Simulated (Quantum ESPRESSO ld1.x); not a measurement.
The numbers below are computed, except where a source is named.
Task: The mean radii <r> (bohr) of the occupied orbitals of an atom or ion are listed with their occupations. Code: ld1.x of Quantum ESPRESSO 7.5. Model: scalar-relativistic Kohn-Sham, LDA (Slater exchange, Perdew-Zunger correlation), spin-polarised, spherical densities, point nucleus.

orbital  occ.      <r>
1s down     1  0.01342
1s up       1  0.01342
2s up       1  0.05637
2s down     1  0.05637
2p up       3  0.05270
2p down     3  0.05270
3s up       1   0.1455
3s down     1   0.1455
3p up       3   0.1500
3p down     3   0.1500
3d up       5   0.1365
3d down     5   0.1365
4s up       1   0.3147
4s down     1   0.3147
4p up       3   0.3397
4p down     3   0.3397
4d up       5   0.3522
4d down     5   0.3522
4f up       7   0.3475
4f down     7   0.3474
5s up       1   0.6526
5s down     1   0.6516
5p up       3   0.7359
5p down     3   0.7346
5d up       5   0.8626
5d down     5   0.8607
6s up       1    1.432
6s down     1    1.438
6p up       3    1.776
6p down     3    1.793
5f up       4    1.400
7s up       1    3.908
7s down     1    4.067
6d up       1    3.138

Name the element and its charge. Open shells, if any, are filled with parallel spins first.

Result: Z = 93, neptunium, charge 0: Np in [Rn] 5f4 6d1 7s2. The 1s radius gives Z: for a bare nucleus <r> = (2 gamma + 1)/(2Z) with gamma = sqrt(1 - (Z/c)^2), 0.01327 bohr for Z = 93, and screening makes it slightly larger (0.01342 here). The occupations add up to 93, and the charge is Z minus that.

The calculation behind this needed 1.7 s of wall time on one thread (processor not recorded).
